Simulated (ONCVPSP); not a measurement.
Building the ONCV potential for neptunium (PBEsol, scalar-relativistic).

neptunium, optimised norm-conserving Vanderbilt (ONCV), made with ONCVPSP 4.0.1 (PBEsol, scalar-relativistic). Core [Xe] 4f14 5d10, reference 5f4 6s2 6p6 6d1 7s1 (charge +1). Waves: 6s+7s: rc 2.00 bohr, ncon 3, nbas 8, qcut 5.7 1/bohr, 2 projectors; 6p: rc 2.10 bohr, ncon 5, nbas 10, qcut 4.2 1/bohr, 1 projector; 6d: rc 4.00 bohr, ncon 4, nbas 8, qcut 4.3 1/bohr, 3 projectors, debl 3.4 Ha; 5f: rc 1.70 bohr, ncon 5, nbas 9, qcut 8.8 1/bohr, local. Local part: the f channel. Core correction: Teter function, fcfact 1.75, rcfact 1.65.

All-electron outer shells of the reference configuration (PBEsol, scalar-relativistic, ld1.x):

```tsv
shell	level (eV)	outermost node (bohr)	outermost maximum (bohr)
5d	-110.78	0.42	0.78
6s	-56.21	0.76	1.32
6p	-30.20	0.87	1.58
5f	-10.45	0.43	1.02
7s	-9.48	1.70	3.25
6d	-7.93	1.05	2.29
```

Problem. Does the generator finish with these settings?

Solution. Yes, a potential is produced and its reference levels are reproduced.

Problem. Estimate the cutoffs (Ha) at which the residual kinetic energy of the hardest occupied pseudo-wave falls to 1 and 0.1 mHa per electron.

Solution. 37 Ha and 91 Ha.

Problem. Does the potential have ghost states?

Solution. Ghosts flagged at negative energy: s at -78.0 eV, p at -46.7 eV; GHOST(+) flagged for d at 194.7 eV. A true bound ghost makes a file unfit for plane-wave use.

Problem. Which valence shell sets the plane-wave cutoff?

Solution. 5f: 37 Ha for 1 mHa per electron, against 27 Ha for 6p.

Problem. Tests: 5f4 6s2 6p6 6d1 7s2; 5f4 6s2 6p6 6d1 7s0; 5f4 6s2 6p6 6d0 7s0; 5f4 6s2 6p6 6d0 7s2. Which has the largest error in its energy relative to the reference configuration, and how large is it?

Solution. 5f4 6s2 6p6 6d1 7s0, with -21 meV (all-electron minus pseudo) on +12.24 eV.

The ONCVPSP run behind this took 7.7 s on one thread (processor not recorded).
